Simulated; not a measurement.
Ir+, 76 electrons, occupied as [Xe] 4f14 5d7 6s1 (the NIST ground configuration). Method: scalar-relativistic Kohn-Sham, SCAN, spin-unpolarised, spherical densities, finite nucleus; meta-GGA in the generalised Kohn-Sham scheme; Fermi nuclear charge, rms radius 5.4032 fm; computed with a radial shooting solver on a logarithmic mesh with Libxc functionals.

Unscreened Slater integrals over Kohn-Sham orbitals (cm^-1).

integral,value
"F0(6s,6s)",74639
"F0(6s,5d)",87103
"G2(6s,5d)",23088
"F0(6s,5p)",92729
"G1(6s,5p)",7071.0
"F0(6s,4f)",98136
"G3(6s,4f)",2755.0
"F0(5d,5d)",119410
"F2(5d,5d)",60918
"F4(5d,5d)",39929
"F0(5d,5p)",139190
"F2(5d,5p)",66852
"G1(5d,5p)",79204
"G3(5d,5p)",48726
"F0(5d,4f)",156590
"F2(5d,4f)",34927
"F4(5d,4f)",16073
"G1(5d,4f)",11690
"G3(5d,4f)",10769
"G5(5d,4f)",8550.5
"F0(5p,5p)",174230
"F2(5p,5p)",93784
"F0(5p,4f)",214560
"F2(5p,4f)",67065
"G2(5p,4f)",26706
"G4(5p,4f)",22248
"F0(4f,4f)",376200
"F2(4f,4f)",185200
"F4(4f,4f)",117570
"F6(4f,4f)",84990

Derived for the open shells (J is the average intra-shell exchange parameter used in DFT+U). 5d: Racah B = F2/49 - 5 F4/441 = 790.5 cm^-1, C = 35 F4/441 = 3169 cm^-1, C/B = 4.01, F4/F2 = 0.655, J = (F2 + F4)/14 = 7203 cm^-1.

Cost: the run behind this took 0.18 s (wall time) on one thread of Arm Neoverse N1. The host was shared with other jobs, which can slow a run.
